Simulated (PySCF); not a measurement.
Caution: the highest occupied level lies above zero, a sign of self-interaction error and of too few diffuse functions. Caution: the restricted solution is unstable towards spin-unrestricted or complex orbitals, so a lower solution exists.

Z-matrix (Å, degrees):
```
Al
C 1 2.0209
H 2 1.0928 1 114.25
H 2 1.0980 3 108.16 1 -122.64
H 2 1.0982 3 108.08 4 -115.06
B 1 2.0387 2 129.55 3 -179.27
H 6 1.2190 1 119.95 2 -106.44
H 6 1.2191 7 112.61 1 149.36
```
Charge -1, spin multiplicity 1.

Q: What is the computed HOMO and total energy (PBE0-D3(BJ)/def2-TZVPD in PySCF)?

A: 
- HOMO: 0.55 eV
- total energy: -308.1728 Ha
